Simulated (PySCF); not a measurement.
Spectrum to structure. Level of theory: PySCF 2.14.0, density-fitted response routines, TDDFT CAM-B3LYP/def2-SVPD, vertical, gas phase, core orbitals frozen in the response. Geometries: GFN2-xTB, one conformer each.

```tsv
state	E (eV)	f
S1	3.46	0.0019
S2	5.93	0.037
S3	6.38	0.032
S4	6.59	0.0093
S5	6.73	0.089
S6	6.83	0.0046
S7	7.18	0.075
S8	7.21	0.0032
```

Triplets computed (Tamm–Dancoff): 2.82, 5.55, 5.60 eV.

Orbital energies (eV): HOMO-3 -10.36, HOMO-2 -9.79, HOMO-1 -9.41, HOMO -8.19, LUMO -0.04, LUMO+1 0.71, LUMO+2 1.23.

Question: Which candidate is it? All have the formula C3H10O2Si2.
A. `C=C(C[SiH3])O[SiH2]O`
B. `CC(=O)O[SiH2]C[SiH3]`
C. `COC[SiH2][SiH2]C=O`
D. `O=C(CC[SiH3])O[SiH3]`

Answer: C. Its S1, at 3.46 eV, is the lowest among the candidates; the nearest of the others has S1 at 5.87 eV. S1 is HOMO→LUMO (91%). Löwdin shares by element: HOMO oxygen 49% or more, carbon 21% or more, silicon 13% or more, hydrogen 9% or more; LUMO carbon 37% or more, oxygen 27% or more, silicon 13% or more, hydrogen 6% or more (atoms not listed hold the other 18%). At the same level the other candidates give, for their lowest levels:
- `CC(=O)O[SiH2]C[SiH3]`: 5.87 eV (f 0.001); 7.65 eV (f 0.037); 7.96 eV (f 0.059); 8.09 eV (f 0.045); 8.14 eV (f 0.020); T1 5.36 eV; HOMO -9.65, LUMO 0.82 eV
- `C=C(C[SiH3])O[SiH2]O`: 6.28 eV (f 0.036); 6.50 eV (f 0.129); 7.07 eV (f 0.149); 7.46 eV (f 0.058); 7.52 eV (f 0.007); T1 4.33 eV; HOMO -8.16, LUMO 0.75 eV
- `O=C(CC[SiH3])O[SiH3]`: 5.99 eV (f 0.000); 7.51 eV (f 0.016); 7.69 eV (f 0.046); 7.96 eV (f 0.014); 8.12 eV (f 0.008); T1 5.53 eV; HOMO -9.54, LUMO 0.71 eV

Conformer computed: `[CH3:1][O:2][CH2:3][SiH2:4][SiH2:5][CH:6]=[O:7]`: C1–O2–C3–Si4 -174°, O2–C3–Si4–Si5 34°, C3–Si4–Si5–C6 24°, Si4–Si5–C6–O7 52°.

Time and hardware: 4 timed runs behind this (TDDFT CAM-B3LYP/def2-SVPD; inputs of 17 atoms) took 62 s to 1.7 min of wall time each, on one thread of various Arm Neoverse and Intel Xeon processors. The hosts were shared with other jobs.
